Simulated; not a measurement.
A set of 12 reactions (ligand exchange), with CCSD(T)/CBS values in kJ/mol:

```csv
reaction,ΔE
`[F][GeH2][O][SiH3]` + HBr → `[F][GeH2][Br]` + `O[SiH3]`,-25.7
`CN[SiH](C)S` + `N[SiH3]` → `C[SiH](S)N[SiH3]` + CH₃NH₂,-14.5
`COB(O)O[SiH3]` + NH₃ → `COB(N)O` + `O[SiH3]`,26.4
`[SiH3][BH][AlH][SiH3]` + `OC(F)[SiH3]` → `FC([SiH3])O[SiH3]` + `[BH2][AlH][SiH3]`,-85.5
`C#[C][Sn]([Cl])([Cl])[Cl]` + H–F → `[F][Sn]([Cl])([Cl])[Cl]` + `C#C`,-26.4
`C[N]1[AlH][CH]1[SiH3]` + `CNB[SiH3]` → `CN([SiH3])B[SiH3]` + `C[N]1[CH2][AlH]1`,-22.8
`[AlH2][NH][SiH3]` + `[NH2][AlH2]` → `[AlH2][NH][AlH2]` + `N[SiH3]`,11.1
`[SiH3]O[SiH](Br)O[SiH3]` + `N[SiH](N)N` → `N[SiH](N)N[SiH3]` + `O[SiH](Br)O[SiH3]`,50.1
`[CH3][AlH][O][SiH2]O` + `OCS` → `[CH3][AlH][O]CS` + `O[SiH2]O`,-0.5
`C[NH][Al]([F])[Cl]` + H–F → `[F][Al]([F])[Cl]` + CH₃NH₂,-79.8
`CCOB(F)Cl` + H₂S → `FB(S)Cl` + `CCO`,76.8
`C=CCB(F)F` + `CCO` → `CCOB(F)F` + `C=CC`,-126.5
```

Calculated with an electronic-structure code (gas phase, PBE0-D4/def2-TZVP geometries, no zero-point term in ΔE). CBS: MP2 limit from def2 TZ/QZ plus the TZ coupled-cluster correction, frozen cores. This one scheme is used for every species. DFT in def2-TZVPP. B3LYP here is the variant with VWN-RPA as its local correlation; programs differ in this. def2 core potentials past Kr. For Br, Ge, Sn outer-core shells are correlated without core-valence functions, which leaves a few kJ/mol of doubt a bond. Scalar relativity is left out up to krypton. Each species was taken in one conformer, which may not be the lowest. Close contacts that the SMILES don't draw, and that count in the energies: S···Al 2.56 Å in `[CH3][AlH][O]CS`.

(1) Give the mean, mean absolute and largest difference (level minus CCSD(T)/CBS, kJ/mol) for: PBE-D4, r2SCAN-D4, PBE0-D4, B3LYP-D4, ωB97X-V, ωB97M-V, B2PLYP, PBE, B3LYP, HF/def2-TZVPP, SCS-MP2/def2-TZVPP, HF/def2-QZVPP, MP2/def2-QZVPP, SCS-MP2/def2-QZVPP. (Estimate.)

The largest T1 diagnostic in the set is 0.015, for `C[N]1[CH2][AlH]1` (customary mark 0.02).

CCSD(T)/CBS is a level of theory with its own doubt, and the functionals carry their triple-zeta basis error, so these figures describe this set and don't rank the functionals.

Results:

(1) Computed: 
| level | mean | mean absolute | largest |
| --- | --- | --- | --- |
| PBE-D4 | -1.5 | 8.9 | 23.9 |
| r2SCAN-D4 | -2.7 | 5.0 | -15.9 |
| PBE0-D4 | -0.8 | 5.8 | 16.4 |
| B3LYP-D4 | -1.3 | 2.3 | -12.8 |
| ωB97X-V | -1.5 | 2.0 | -12.2 |
| ωB97M-V | -1.7 | 2.3 | -9.1 |
| B2PLYP | -1.7 | 3.3 | -10.1 |
| PBE | -2.0 | 9.8 | 24.6 |
| B3LYP | -2.2 | 5.3 | -20.3 |
| HF/def2-TZVPP | -1.5 | 10.2 | 24.5 |
| SCS-MP2/def2-TZVPP | -0.5 | 3.3 | -12.5 |
| HF/def2-QZVPP | -1.7 | 11.6 | 26.5 |
| MP2/def2-QZVPP | -0.8 | 2.4 | -8.9 |
| SCS-MP2/def2-QZVPP | -0.9 | 3.0 | -12.8 |

Wall-clock times of runs on species here (2 to 15 atoms): PBE-D4/def2-TZVPP single point (43 runs), 0.2 to 6 s each on 2 to 4 threads, plus one NVIDIA H100 GPU for 3 of the runs; B3LYP-D4/def2-TZVPP single point (43 runs), 0.25 to 11 s each on 2 to 4 threads, plus one NVIDIA H100 GPU for 3 of the runs; wB97X-V/def2-TZVPP single point (43 runs), 0.4 to 17 s each on 2 to 4 threads, plus one NVIDIA H100 GPU for 3 of the runs; CCSD(T)/def2-QZVPP single point (8 runs), 0.75 to 77 s each on 2 to 4 threads; PBE0-D4/def2-TZVP relaxation (43 runs), 0.6 s to 4.5 min each on 2 to 4 threads, plus one NVIDIA H100 GPU for 3 of the runs; PBE0-D4/def2-TZVP vibrational analysis (36 runs), 1.2 s to 4.5 min each on 2 to 4 threads. They ran on various AMD EPYC, Arm Neoverse and Intel Xeon processors (where recorded). Some hosts and some GPUs were shared with other jobs. The program was a development build.
